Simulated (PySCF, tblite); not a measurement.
Isomers of C8H8ClP. Level: GFN2-xTB in tblite, geometry and Hessian alike; calculated harmonic values, unscaled, isolated species. The method is semi-empirical: single wavenumbers can be off by several per cent or more. One conformer each.

Electronic energies: PBE0-D3(BJ)/def2-SVP at its own geometries (PySCF, gas phase).

```json
{"SMILES": "Clc1ccc(C2CC2)pc1", "electronic energy, lowest = 0 (kJ/mol)": "0.0"}
{"SMILES": "Clc1cc(C2CC2)ccp1", "electronic energy, lowest = 0 (kJ/mol)": "4.0"}
{"SMILES": "Clc1pcccc1C1CC1", "electronic energy, lowest = 0 (kJ/mol)": "7.1"}
```

How do GFN2-xTB zero-point energies change the relative energies?

| SMILES | ZPE (kJ/mol) | of it from modes above 1550 cm⁻¹ | electronic (kJ/mol) | with ZPE, lowest = 0 (kJ/mol) | lowest mode (cm⁻¹) | rings |
| --- | --- | --- | --- | --- | --- | --- |
| Clc1ccc(C2CC2)pc1 | 350.8 | 146.8 | 0.0 | 0.0 | 46 | 2 |
| Clc1cc(C2CC2)ccp1 | 351.9 | 156.5 | 4.0 | 5.1 | 61 | 2 |
| Clc1pcccc1C1CC1 | 351.3 | 147.1 | 7.1 | 7.7 | 53 | 2 |

The zero-point energies span 1.1 kJ/mol, from `Clc1ccc(C2CC2)pc1` to `Clc1cc(C2CC2)ccp1`. The order is unchanged.

And how do the electronic energies of GFN2-xTB itself compare?

`Clc1ccc(C2CC2)pc1` 0.0; `Clc1cc(C2CC2)ccp1` 9.8; `Clc1pcccc1C1CC1` 16.6 kJ/mol, lowest = 0. Against the energies above, taken from the same isomer `Clc1ccc(C2CC2)pc1`, the largest difference is 9.5 kJ/mol. The two levels were optimised apart and needn't hold the same conformer.

What do entropy and thermal enthalpy add at 298.15 K and 1 bar (rigid rotor, harmonic oscillator, one conformer each)?

```json
{"SMILES": "Clc1ccc(C2CC2)pc1", "point group": "Cs", "symmetry number": "1", "S (J/(mol K))": "405.2", "H − H(0) (kJ/mol)": "27.20", "ZPE + H − H(0) − TS (kJ/mol)": "257.2"}
{"SMILES": "Clc1cc(C2CC2)ccp1", "point group": "Cs", "symmetry number": "1", "S (J/(mol K))": "404.6", "H − H(0) (kJ/mol)": "27.16", "ZPE + H − H(0) − TS (kJ/mol)": "258.4"}
{"SMILES": "Clc1pcccc1C1CC1", "point group": "C1", "symmetry number": "1", "S (J/(mol K))": "407.1", "H − H(0) (kJ/mol)": "27.41", "ZPE + H − H(0) − TS (kJ/mol)": "257.4"}
```

Wall-clock times with 18 atoms in the input: PBE0-D3(BJ)/def2-SVP geometry optimisation in PySCF (3 runs), 2.2 to 3.1 min each. They ran on one thread of Arm Neoverse V2 or Intel Xeon Platinum 8488C. The hosts were shared with other jobs.
